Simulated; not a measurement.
Consider the silylene formation by 1,1-elimination: `C[Si](O)(Cl)C#N` → `CC#N` + `O[Si]Cl`.

Isolated molecules relaxed with PBE0-D4/def2-TZVP; ΔE leaves out vibrations. CBS: MP2 limit from def2 TZ/QZ plus the TZ coupled-cluster correction, frozen cores. This one scheme is used for every species. Functionals use def2-TZVPP. B3LYP here is the variant with VWN-RPA as its local correlation; programs differ in this. One conformer a species, not always the lowest.

Problem. Is it downhill or uphill in electronic energy at CCSD(T)/CBS, and by how much? (Estimate.)

Solution. The calculation gave: Uphill: ΔE = +197.8 kJ/mol.

Problem. What do these levels give: PBE, B3LYP, CCSD(T)/def2-TZVPP, HF/def2-QZVPP, MP2/def2-QZVPP, CCSD/CBS(def2)? (An estimate is asked.)

Solution. The program gave: PBE 165.3, B3LYP 161.9, CCSD(T)/def2-TZVPP 193.4, HF/def2-QZVPP 183.2, MP2/def2-QZVPP 212.6, CCSD/CBS(def2) 196.0 kJ/mol.

Largest T1 diagnostic among the species: 0.014.

From PBE to PBE0 (25 % exact exchange), in def2-TZVPP and without D4, ΔE moves by +18.9 kJ/mol. In def2-TZVPP, CCSD(T) changes the Hartree–Fock value by +10.3 kJ/mol (the triples alone add +1.8 kJ/mol) and MP2 changes it by +27.0 kJ/mol. The D4 term adds +18.1 kJ/mol with B3LYP and +10.1 kJ/mol with PBE0; it sums over pairs of atoms, weighted by their polarisabilities, and B3LYP, whose exchange is more repulsive, gets the larger term.

Wall times of runs on species here (4 to 10 atoms): PBE0-D4/def2-TZVPP single point (3 runs), 0.55 to 3.6 s each; PBE0-D4/def2-TZVP relaxation (3 runs), 2.1 to 36 s each; PBE0-D4/def2-TZVP vibrational analysis (2 runs), 12 to 26 s each; CCSD(T)/def2-QZVPP single point (2 runs), 35 to 39 s each. They ran on 2 to 4 threads of Arm Neoverse V2 or Intel Xeon Platinum 8488C (where recorded). Some hosts were shared, so the times are rough. The program was a development build.
